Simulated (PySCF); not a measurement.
# The third ionisation energy along group 16

Calculated with PySCF 2.14 from differences of total energies of unrestricted determinants, without spin-orbit coupling. Values in eV. The last column holds reference values (NIST; (s) semi-empirical, (t) theoretical, else measured). Unmarked ones compare directly (S terms, centres of terms, or small fine structure); those marked * lie between the lowest fine-structure levels and include a spin-orbit shift.

```
                         element                                   configurations     UHF  CCSD (valence and next inner shell)  CCSD(T) (valence and next inner shell)  SCS-MP2 (valence)  CCSD (valence)     PBE           reference
 O (ANO-RCC-VTZP, spin-free X2C)                      [He] 2s2 2p2 → [He] 2s2 2p1  54.596                               54.739                                  54.748             54.808          54.721  55.278        54.936 (s) *
 S (ANO-RCC-VTZP, spin-free X2C)                      [Ne] 3s2 3p2 → [Ne] 3s2 3p1  34.155                               34.662                                  34.692             34.531          34.672  34.829  34.86 ± 0.04 (s) *
Se (ANO-RCC-VTZP, spin-free X2C)            [Ar] 3d10 4s2 4p2 → [Ar] 3d10 4s2 4p1  30.998                               31.480                                  31.507             31.305          31.415  31.564    31.697 ± 0.019 *
Te (ANO-RCC-VTZP, spin-free X2C)            [Kr] 4d10 5s2 5p2 → [Kr] 4d10 5s2 5p1  27.071                               27.583                                  27.608             27.336          27.435  27.560      27.84 ± 0.04 *
Po (ANO-RCC-VTZP, spin-free X2C)  [Xe] 4f14 5d10 6s2 6p2 → [Xe] 4f14 5d10 6s2 6p1  25.674                               26.201                                  26.226             25.911          26.002  26.179    27.3 ± 0.7 (s) *
```

For Po a determinant mixes LS terms or the coupling is close to jj, so these rows are model values.

"Valence" correlates the outer s and p shells and, in groups 3 to 12 and the f block, the outer d or f shell, open or full, or the next shell where the ion has no valence electron left; the wider scheme adds the next inner shell.
